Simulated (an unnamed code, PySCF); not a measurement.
This PySCF input computes a PBE0/def2-TZVPD energy:

```python
from pyscf import gto, scf, dft

mol = gto.M(
    atom='''
    N    -0.02699966    0.15274597   -1.17841921
    N     0.06098592   -0.33245251   -0.09505232
    O    -0.02973799    0.15724322    1.11428760
    ''',
    basis='def2-tzvpd',
    charge=-1,
    spin=1,
    verbose=4,
)

mf = dft.UKS(mol, xc='pbe0').density_fit(auxbasis='def2-universal-jkfit')
mf.grids.level = 3
mf.conv_tol = 1e-9
mf.max_cycle = 100
mf.max_memory = 1500
mf.kernel()
if not mf.converged:
    mf = mf.newton()
    mf.kernel(mf.make_rdm1())
for _ in range(2):
    mo, _, stable, _ = mf.stability(return_status=True)
    if stable:
        break
    mf.kernel(mf.make_rdm1(mo, mf.mo_occ))
mf.analyze()
```

Problem. Write the same calculation for the unnamed code and say what it gives.

Solution. 
Unnamed-code input:
```yaml
crystal:
  periodic: [false, false, false]
  atoms:
    - {symbol: N, position_ang: [-0.02699966, 0.15274597, -1.17841921]}
    - {symbol: N, position_ang: [0.06098592, -0.33245251, -0.09505232]}
    - {symbol: O, position_ang: [-0.02973799, 0.15724322, 1.11428760]}
basis:
  gaussian:
    orbitals: def2-TZVPD
hamiltonian:
  xc: {name: PBE0}
total_charge: -1
magnetization: {spin_polarized: true, initial_magnetization: 1}
output: {forces: true}
```
It gives -184.53619 Eh, and PySCF -184.53620 Eh, a difference of 0.01 mEh, from the treatment of integrals and grids.
